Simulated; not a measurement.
An input meant for Ge(iPr)Me3 (C6H16Ge) (charge 0, singlet).

```yaml
crystal:
  periodic: [false, false, false]
  atoms:
    - {symbol: C, position_ang: [-0.207381, -0.012196, 1.282716]}
    - {symbol: C, position_ang: [0.420538, 1.271258, 1.839385]}
    - {symbol: C, position_ang: [0.484617, -1.269357, 1.823300]}
    - {symbol: C, position_ang: [1.613760, 0.008947, -1.404098]}
    - {symbol: C, position_ang: [-1.182786, 1.608177, -1.353261]}
    - {symbol: C, position_ang: [-1.170785, -1.612193, -1.368322]}
    - {symbol: Ge, position_ang: [-0.236063, -0.001542, -0.712797]}
    - {symbol: H, position_ang: [-1.279398, -0.041127, 1.584179]}
    - {symbol: H, position_ang: [-0.107863, 2.182793, 1.492021]}
    - {symbol: H, position_ang: [1.484611, 1.369284, 1.533890]}
    - {symbol: H, position_ang: [0.402977, 1.282720, 2.951648]}
    - {symbol: H, position_ang: [0.463243, -1.298643, 2.935151]}
    - {symbol: H, position_ang: [0.006429, -2.202231, 1.459937]}
    - {symbol: H, position_ang: [1.553477, -1.306510, 1.521328]}
    - {symbol: H, position_ang: [1.611518, 0.021088, -2.512438]}
    - {symbol: H, position_ang: [2.166095, -0.892123, -1.070596]}
    - {symbol: H, position_ang: [2.163267, 0.904281, -1.050945]}
    - {symbol: H, position_ang: [-2.208600, 1.652588, -0.935302]}
    - {symbol: H, position_ang: [-1.260361, 1.597980, -2.458946]}
    - {symbol: H, position_ang: [-0.645496, 2.530157, -1.054414]}
    - {symbol: H, position_ang: [-1.238903, -1.597965, -2.474590]}
    - {symbol: H, position_ang: [-2.199978, -1.661861, -0.959367]}
    - {symbol: H, position_ang: [-0.632901, -2.533525, -1.068481]}
basis:
  gaussian: {orbitals: "6-31G*"}
hamiltonian: {xc: {name: PBEsol}, dispersion: d4}
smearing: {width: 0.1}
output: {forces: true}
```

```sh
$ dft run in.yaml --threads 4 --pin off --events-out ev --progress --plain --max-ram 4787MiB
```

It prints (some lines left out):

```
Error: YAML parse error: error: line 30 column 1: unknown field `smearing`, expected one of crystal, accuracy, basis, kpoints, hamiltonian, magnetization, projection, total_charge, correlation, batch, efield, external_charges, scf, relax, neb, saddle, md, ramp, phonons, dielectric, real_time, elastic, magnetic_configurations, gw, evaluate, workflow, output, checkpoint, execution
28 |   gaussian: {orbitals: "6-31G*"}
29 | hamiltonian: {xc: {name: PBEsol}, dispersion: d4}
30 | smearing: {width: 0.1}
31 | output: {forces: true}
```

In this input the input holds a key that doesn't belong there. The program refused the input.

Time and hardware: the calculation behind this (23 atoms in its input) lasted 0.05 s of wall time on 4 threads of Arm Neoverse V1. The host was shared, and the program was a development build.
